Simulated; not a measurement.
C3H8BFO, SMILES COB(C)CF. Atoms are numbered in the order given.

```xyz
14

C      2.4425     0.2527     0.1273
O      1.2330    -0.4194     0.3530
B      0.0109     0.0326    -0.0169
C     -0.2478     1.3932    -0.7634
C     -1.1692    -0.9526     0.3727
F     -2.4144    -0.4837     0.0035
H      2.3053     1.2012    -0.4150
H      3.1150    -0.3936    -0.4580
H      2.9287     0.4659     1.0922
H      0.2671     1.4202    -1.7392
H     -1.3216     1.5420    -0.9389
H      0.1315     2.2530    -0.1856
H     -1.0055    -1.9409    -0.0983
H     -1.1648    -1.1345     1.4645
```
Charge 0, spin multiplicity 1.

Geometry: PBE0-D3(BJ)/def2-SVP. This is a generated structure with no PubChem entry under its InChIKey; it may be hypothetical. Other conformers were not sampled.

Two levels are set side by side: PBE-D3(BJ)/def2-SVP and PBE0-D3(BJ)/def2-SVP. Each level has its own optimised geometry; the coordinates shown are those of the second. Differences are taken from unrounded values.

```
quantity              PBE0-D3(BJ)  PBE-D3(BJ)  PBE-D3(BJ) minus PBE0-D3(BJ)
--------------------  -----------  ----------  ----------------------------
mean bond length (Å)        1.240       1.250                         0.010
bond C1–O2 (Å)              1.402       1.417                         0.015
bond O2–B3 (Å)              1.354       1.366                         0.011
bond B3–C4 (Å)              1.573       1.579                         0.006
bond B3–C5 (Å)              1.586       1.593                         0.007
bond C5–F6 (Å)              1.381       1.396                         0.015
bond C1–H7 (Å)              1.101       1.110                         0.009
bond C1–H8 (Å)              1.101       1.110                         0.009
bond C1–H9 (Å)              1.101       1.110                         0.009
bond C4–H10 (Å)             1.104       1.112                         0.008
bond C4–H11 (Å)             1.098       1.106                         0.008
bond C4–H12 (Å)             1.103       1.112                         0.008
bond C5–H13 (Å)             1.107       1.117                         0.010
bond C5–H14 (Å)             1.107       1.117                         0.010
```

GGA bonds tend to be longer and softer than those of functionals with exact exchange. Differences between two approximate levels are no errors against the true value.
